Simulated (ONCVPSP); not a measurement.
## Building the ONCV potential for Fe (PBEsol, scalar-relativistic).

* Element: iron (Fe)
* Generator: ONCVPSP 4.0.1
* Type: optimised norm-conserving Vanderbilt (ONCV)
* Functional: PBEsol
* Relativity: scalar-relativistic
* Frozen core: [Ne]
* Valence charge: 16
* Reference configuration: 3s2 3p6 3d6 (charge +2)
* Partial waves: 3s: rc 0.90 bohr, ncon 4, nbas 6, qcut 7.3 1/bohr, 2 projectors, debl 1.9 Ha; 3p: rc 0.85 bohr, ncon 4, nbas 7, qcut 9.7 1/bohr, 1 projector; 3d: rc 1.65 bohr, ncon 4, nbas 8, qcut 7.9 1/bohr, 2 projectors, debl 2.3 Ha
* Local potential: polynomial inside 0.75 bohr (lpopt 5, dvloc0 6 Ha)
* Core correction: Teter function, fcfact 1.5, rcfact 1.1

Does the generator finish with these settings?

No. ONCVPSP 4.0.1 stopped with "test_data: must have ncon+3 <= nbas <= ncon+5, l= 0": the input breaks a rule of the program on the basis size: nbas must lie between ncon + 3 and ncon + 5.

Cost: the ONCVPSP run behind this lasted 0.01 s of wall time on one thread (processor not recorded).
